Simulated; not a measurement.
Reactions of CH5ClGeSe, SMILES `Cl[CH2][GeH2][SeH]`.

Calculated with an electronic-structure code (gas phase, PBE0-D4/def2-TZVP geometries, no zero-point term in ΔE). CCSD(T)/CBS is the MP2 limit (def2-TZVPP, def2-QZVPP) plus CCSD(T) − MP2 in def2-TZVPP, frozen cores. This one scheme is used for every species. def2 core potentials past Kr. For Ge, Se, Te outer-core shells are correlated without core-valence functions, which leaves a few kJ/mol of doubt a bond. Scalar relativity is left out up to krypton. Each species was taken in one conformer, which may not be the lowest.

```json
{"reaction": "`Cl[CH2][GeH2][SeH]` + CH₄ → `[CH3][GeH2][CH2]Cl` + H₂Se", "HF/CBS(def2) (kJ/mol)": "77", "CCSD(T)/CBS(def2) (kJ/mol)": "73"}
{"reaction": "`Cl[CH2][GeH2][SeH]` + `CO[SiH](Cl)Cl` → `CO[Si](Cl)(Cl)[SeH]` + `Cl[CH2][GeH3]`", "HF/CBS(def2) (kJ/mol)": "17", "CCSD(T)/CBS(def2) (kJ/mol)": "2"}
{"reaction": "`Cl[CH2][GeH2][SeH]` + `FC1C=N1` → `FC1([SeH])C=N1` + `Cl[CH2][GeH3]`", "HF/CBS(def2) (kJ/mol)": "122", "CCSD(T)/CBS(def2) (kJ/mol)": "112"}
{"reaction": "`Cl[CH2][GeH2][SeH]` + H₂Te → `ClC[TeH]` + `[GeH3][SeH]`", "HF/CBS(def2) (kJ/mol)": "29", "CCSD(T)/CBS(def2) (kJ/mol)": "29"}
{"reaction": "`Cl[CH2][GeH2][SeH]` + `N=C(N)N` → `[NH2][GeH2][CH2]Cl` + `N=C(N)[SeH]`", "HF/CBS(def2) (kJ/mol)": "90", "CCSD(T)/CBS(def2) (kJ/mol)": "69"}
{"reaction": "`Cl[CH2][GeH2][SeH]` + `N=C[SiH3]` → `N=C([SiH3])[SeH]` + `Cl[CH2][GeH3]`", "HF/CBS(def2) (kJ/mol)": "90", "CCSD(T)/CBS(def2) (kJ/mol)": "74"}
{"reaction": "`Cl[CH2][GeH2][SeH]` + CH₄ → `[CH3][GeH2][SeH]` + `CCl`", "HF/CBS(def2) (kJ/mol)": "-15", "CCSD(T)/CBS(def2) (kJ/mol)": "-4"}
{"reaction": "`Cl[CH2][GeH2][SeH]` + `O=C[SiH2][SiH3]` → `O=[CH][GeH2][SeH]` + `[SiH3][SiH2]CCl`", "HF/CBS(def2) (kJ/mol)": "-8", "CCSD(T)/CBS(def2) (kJ/mol)": "-5"}
{"reaction": "`Cl[CH2][GeH2][SeH]` + `N[SiH]1BO1` → `[SeH][SiH]1BO1` + `[NH2][GeH2][CH2]Cl`", "HF/CBS(def2) (kJ/mol)": "61", "CCSD(T)/CBS(def2) (kJ/mol)": "52"}
{"reaction": "`Cl[CH2][GeH2][SeH]` + `FB(F)Cl` → `FB(Cl)[SeH]` + `[F][GeH2][CH2]Cl`", "HF/CBS(def2) (kJ/mol)": "91", "CCSD(T)/CBS(def2) (kJ/mol)": "84"}
```

Largest T1 diagnostic: 0.016, for `O=C[SiH2][SiH3]`.

Wall times of runs on species here (3 to 11 atoms): PBE0-D4/def2-TZVPP single point (27 runs), 0.25 to 5.5 s each on 2 to 4 threads, plus one NVIDIA H100 GPU for one of the runs; MP2/def2-QZVPP single point (22 runs), 4.9 to 38 s each on 2 to 4 threads, plus one NVIDIA H100 GPU for one of the runs; PBE0-D4/def2-TZVP relaxation (27 runs), 0.85 s to 3.4 min each on 2 to 4 threads, plus one NVIDIA H100 GPU for one of the runs; PBE0-D4/def2-TZVP vibrational analysis (19 runs), 1.5 s to 2.5 min each on 2 to 4 threads. They ran on various AMD EPYC and Arm Neoverse processors (where recorded). Some hosts and some GPUs were shared, so the times are rough. The program was a development build.
